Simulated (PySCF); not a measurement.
From one molecule to another.

First species: Se(OMe)2, C2H6O2Se.
Z-matrix (Å and degrees, PBE0-D3(BJ)/def2-SVP geometry), rows numbered from 1:
```
Se
O   1  1.7913
C   2  1.4123  1  116.02
H   3  1.1028  2  111.50  1   -64.57
H   3  1.1005  2  106.60  1   176.71
H   3  1.1037  2  112.01  1    57.51
O   1  1.7914  2  100.36  3    74.94
C   7  1.4127  1  115.91  2    74.68
H   8  1.1028  7  111.51  1   -63.04
H   8  1.1005  7  106.64  1   178.28
H   8  1.1037  7  112.03  1    59.06
```

Second species: C₂H₇BrSi.
SMILES with atom numbers: `[SiH3:1][CH2:2][CH2:3][Br:4]` (hydrogens: H5, H6, H7 on Si1; H8, H9 on C2; H10, H11 on C3)

Levels: B3LYP/def2-SVPD for HOMO energy, LUMO energy, HOMO–LUMO gap and static isotropic polarisability; TDDFT B3LYP/def2-SVPD for lowest singlet excitation; TDA B3LYP/def2-SVPD for lowest triplet excitation (Tamm–Dancoff). Geometries: PBE0-D3(BJ)/def2-SVP. Each structure is a single optimised conformer of the isolated species, non-relativistic unless stated. Electronic properties by PySCF.

The conformers computed, where there is a choice (atom-mapped SMILES and torsion angles):
- `[SiH3:1][CH2:2][CH2:3][Br:4]`: Si1–C2–C3–Br4 180°

Q: Which of the two has the higher HOMO energy, and by how much?

A: The first: -6.28 eV against -7.65 eV, a difference of 1.37 eV.

Q: Which of the two has the higher T1 energy, and by how much?

A: The second: 5.28 eV against 3.06 eV, a difference of 2.22 eV.

Q: Which of the two has the higher static isotropic polarisability, and by how much?

A: The second: 78.8 au against 64.9 au, a difference of 13.9 au.

Q: Which of the two has the higher HOMO–LUMO gap, and by how much?

A: The second: 6.97 eV against 5.02 eV, a difference of 1.95 eV.

Q: Which of the two has the higher LUMO energy, and by how much?

A: The second: -0.68 eV against -1.26 eV, a difference of 0.58 eV.

Q: Which has the higher S1 energy?

A: The second: 5.84 eV against 3.74 eV, a difference of 2.10 eV.

On the first: The principal polarisabilities are 54.1, 63.3 and 77.3 au; their mean is the isotropic value. The polarisability is 9.61 Å³ as a volume (1 au = 0.148185 Å³), or 0.95 au for each of the 68 electrons. Relativistic effects, spin–orbit coupling among them, are left out although an element past zinc is present.

On the second: No computed singlet falls in the visible range (750 to 380 nm, 1.65 to 3.26 eV); S1 lies 2.58 eV above its blue end. The principal polarisabilities are 65.3, 68.0 and 103.0 au; their mean is the isotropic value. Relativistic effects, spin–orbit coupling among them, are left out although an element past zinc is present.

Of two timed runs behind this (TDDFT B3LYP/def2-SVPD; inputs of 11 atoms), the shorter took 24 s of wall time and the longer 47 s, on one thread of Arm Neoverse V1 (where recorded). Some hosts were shared with other jobs.
